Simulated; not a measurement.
Reaction (ligand exchange at the Si–C bond): `C[SiH](C)S[SiH2]Cl` + HCl → `C[SiH](Cl)S[SiH2]Cl` + CH₄

Calculated with an electronic-structure code (gas phase, PBE0-D4/def2-TZVP geometries, no zero-point term in ΔE). CCSD(T)/CBS adds triple-zeta CCSD(T) − MP2 to the extrapolated MP2 energy (def2 sets, frozen cores). This one scheme is used for every species. Functionals use def2-TZVPP. One conformer a species, not always the lowest.

`C[SiH](C)S[SiH2]Cl`:

Cartesian coordinates in Å:
```
C 0.379 1.699 -1.185
Si -0.556 0.104 -0.971
C 0.590 -1.361 -0.837
S -1.888 0.255 0.734
Si -0.658 -0.395 2.314
Cl 1.072 0.716 2.504
H -0.309 2.544 -1.261
H 1.042 1.874 -0.335
H 0.983 1.665 -2.096
H -1.504 -0.091 -2.101
H 0.039 -2.287 -0.663
H 1.143 -1.465 -1.775
H 1.319 -1.233 -0.034
H -1.440 -0.230 3.559
H -0.212 -1.795 2.146
```

HCl:

```xyz
2

Cl   -0.558   -0.070    0.304
H     0.558    0.070   -0.304
```

`C[SiH](Cl)S[SiH2]Cl`:

Z-matrix (Å, degrees):
```
C
Si 1 1.852
H 1 1.092 2 110.0
H 1 1.093 2 110.1 3 -119.7
H 1 1.092 2 110.7 3 120.1
Cl 2 2.059 1 110.0 3 -60.3
S 2 2.138 1 107.0 3 179.4
H 2 1.478 1 112.9 3 58.1
Si 7 2.125 2 101.4 1 170.9
Cl 9 2.052 7 112.2 2 54.8
H 9 1.476 7 111.7 2 -65.4
H 9 1.478 7 105.4 2 172.9
```

CH₄:

Z-matrix (Å, degrees):
```
C
H 1 1.090
H 1 1.090 2 109.5
H 1 1.090 2 109.5 3 -120.0
H 1 1.090 2 109.5 3 120.0
```

```tsv
level	ΔE (kJ/mol)
B2PLYP	-107.9
PBE0	-105.0
MP2/def2-TZVPP	-105.1
MP2/CBS(def2)	-108.9
```

(1) What does CCSD(T)/CBS give? (Best estimate.)

Largest T1 diagnostic among the species: 0.010.

## Answers

(1) Computed: -103.4 kJ/mol. The listed levels differ from it by -4.5, -1.6, -1.7, -5.5 kJ/mol.

In def2-TZVPP, CCSD(T) changes the Hartree–Fock value by +15.1 kJ/mol (the triples alone add +0.7 kJ/mol) and MP2 changes it by +9.6 kJ/mol. The D4 term adds +3.0 kJ/mol with B3LYP and +2.2 kJ/mol with PBE0; it sums over pairs of atoms, weighted by their polarisabilities, and B3LYP, whose exchange is more repulsive, gets the larger term.

B3LYP here is the variant with VWN-RPA as its local correlation; programs differ in this.

CCSD(T)/CBS has its own doubt, a few kJ/mol and more with outer-core shells, so smaller differences from it don't rank the levels.

Wall-clock times of runs on species here (2 to 15 atoms): PBE0-D4/def2-TZVPP single point (4 runs), 0.2 to 12 s each on 2 threads, plus one NVIDIA H100 GPU for 2 of the runs; PBE0-D4/def2-TZVP vibrational analysis (2 runs), 1.5 to 1.7 s each on 2 threads; CCSD(T)/def2-TZVPP single point (4 runs), 0.25 to 21 s each on 2 threads, plus one NVIDIA H100 GPU for 2 of the runs; PBE0-D4/def2-TZVP relaxation (4 runs), 0.65 to 54 s each on 2 threads, plus one NVIDIA H100 GPU for 2 of the runs. The processor was AMD EPYC 7R13 (where recorded). Some hosts and some GPUs were shared with other jobs. The program was a development build.
